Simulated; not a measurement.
Problem. Species: No. Configuration: [Rn] 5f14 6d1 7s1 (not the ground configuration). Calculated with a radial shooting solver on a logarithmic mesh with Libxc functionals: scalar-relativistic Kohn-Sham, r2SCAN, spin-polarised, spherical densities, finite nucleus; open shells are filled with parallel spins first (spin-orbit coupling, left out, can overturn this in heavy ions); meta-GGA in the generalised Kohn-Sham scheme; Fermi nuclear charge, rms radius 5.9 fm (estimated from 0.836 A^(1/3) + 0.57 fm). Some entries of the table are withheld. Estimate them.

| orbital | occ. | eigenvalue (hartree) | <r> (bohr) | <r^2> (bohr^2) |
|---|---|---|---|---|
| 1s up | 1 | -5515.906 | 0.01161 | 0.0001927 |
| 1s down | 1 | -5515.906 | 0.01161 | 0.0001927 |
| 2s up | 1 | -1076.132 | 0.04868 | 0.002837 |
| 2s down | 1 | -1076.132 | 0.04868 | 0.002837 |
| 2p up | 3 | -856.5135 | 0.04691 | 0.002707 |
| 2p down | 3 | -856.5132 | 0.04691 | 0.002707 |
| 3s down | 1 | -280.8638 | 0.1260 | 0.01822 |
| 3s up | 1 | -280.8635 | 0.1260 | 0.01822 |
| 3p down | 3 | -221.1313 | 0.1328 | 0.02051 |
| 3p up | 3 | -221.1309 | 0.1328 | 0.02051 |
| 3d down | 5 | -177.2970 | 0.1216 | 0.01728 |
| 3d up | 5 | -177.2969 | 0.1216 | 0.01728 |
| 4s up | 1 | -75.88820 | 0.2701 | 0.08232 |
| 4s down | 1 | -75.88796 | 0.2701 | 0.08232 |
| 4p up | 3 | -56.41901 | 0.2955 | 0.09915 |
| 4p down | 3 | -56.41871 | 0.2955 | 0.09914 |
| 4d up | 5 | -39.62739 | 0.3054 | 0.1072 |
| 4d down | 5 | -39.62704 | 0.3054 | 0.1072 |
| 4f up | 7 | -22.89229 | 0.2946 | 0.1006 |
| 4f down | 7 | -22.89218 | 0.2946 | 0.1006 |
| 5s down | 1 | -17.54810 | 0.5476 | 0.3350 |
| 5s up | 1 | -17.54792 | 0.5476 | 0.3350 |
| 5p down | 3 | -11.31215 | 0.6223 | 0.4345 |
| 5p up | 3 | -11.31155 | 0.6223 | 0.4345 |
| 5d down | 5 | -5.49983 | 0.7166 | 0.5832 |
| 5d up | 5 | -5.49922 | 0.7166 | 0.5833 |
| 6s up | 1 | (1) | 1.212 | 1.646 |
| 6s down | 1 | (2) | 1.211 | 1.641 |
| 6p up | 3 | -0.98469 | (3) | 2.798 |
| 6p down | 3 | -0.97491 | (4) | 2.733 |
| 5f up | 7 | -0.22554 | 1.061 | 1.419 |
| 5f down | 7 | -0.22237 | 1.049 | 1.373 |
| 7s up | 1 | -0.18209 | 3.767 | 16.13 |
| 7s down | 0 | -0.10743 | 3.813 | 16.75 |
| 6d up | 1 | -0.02769 | 4.347 | 24.96 |

Solution. 
(1) 6s up eigenvalue (hartree): -2.39629
(2) 6s down eigenvalue (hartree): -2.39471
(3) 6p up <r> (bohr): 1.570
(4) 6p down <r> (bohr): 1.555

Cost: the run behind this took 0.54 s on one thread of Intel Xeon Platinum 8259CL. The host was shared with other jobs, which can slow a run.
